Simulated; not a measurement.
Reactions of C3H2ClF3 (`FC(Cl)=CC(F)F`).

Calculated with an electronic-structure code (gas phase, PBE0-D4/def2-TZVP geometries, no zero-point term in ΔE). CBS: MP2 limit from def2 TZ/QZ plus the TZ coupled-cluster correction, frozen cores. This one scheme is used for every species, atoms too. Double bonds are as drawn, so ΔE can hold a change between cis and trans. Functionals use def2-TZVPP. Open shells (•) are unrestricted, without spin–orbit coupling. Spin–orbit coupling would lower the free atoms: a little for C, Cl, F. Each species was taken in one conformer, which may not be the lowest.

| reaction | ωB97M-V (kcal/mol) |
| --- | --- |
| `F/C(Cl)=C\C(F)F` + H₂ → `C=C(F)Cl` + `FCF` | -10.2 |
| `F/C(Cl)=C\C(F)F` → 3 C• + Cl• + 3 F• + 2 H• | 873.6 |
| `F/C(Cl)=C\C(F)F` + H₂ → `F/C=C/C(F)F` + HCl | -19.2 |
| `F/C(Cl)=C\C(F)F` + `C=C(F)F` → `FC(F)=CC(F)F` + `C=C(F)Cl` | 0.0 |
| `F/C(Cl)=C\C(F)F` + H₂O → `O/C=C(/F)Cl` + `FCF` | 12.8 |
| `F/C(Cl)=C\C(F)F` + `C[SiH2]O` → `C[SiH2]OC(F)F` + `C=C(F)Cl` | -2.5 |
| `F/C(Cl)=C\C(F)F` → `F[C]F` + `C=C(F)Cl` | 57.5 |
| `F/C(Cl)=C\C(F)F` + H–F → `FC(F)=CC(F)F` + HCl | -2.4 |
| `F/C(Cl)=C\C(F)F` → `F/C=C(\F)Cl` + `[CH]F` | 103.0 |

Problem. Give the CCSD(T)/CBS values in the same order. (Estimate.)

Solution. The calculation gave: -10.8, 867.0, -20.0, 0.1, 14.0, -1.3, 58.8, 0.6, 103.1 kcal/mol.

Largest T1 diagnostic: 0.018, for `[CH]F`.

Wall-clock times of runs on species here (2 to 12 atoms): PBE0-D4/def2-TZVPP single point (16 runs), 0.05 to 3.7 s each; PBE0-D4/def2-TZVP vibrational analysis (15 runs), 0.15 s to 2.5 min each. They ran on 2 to 4 threads of various AMD EPYC and Arm Neoverse processors (where recorded). Some hosts were shared, and the program was a development build.
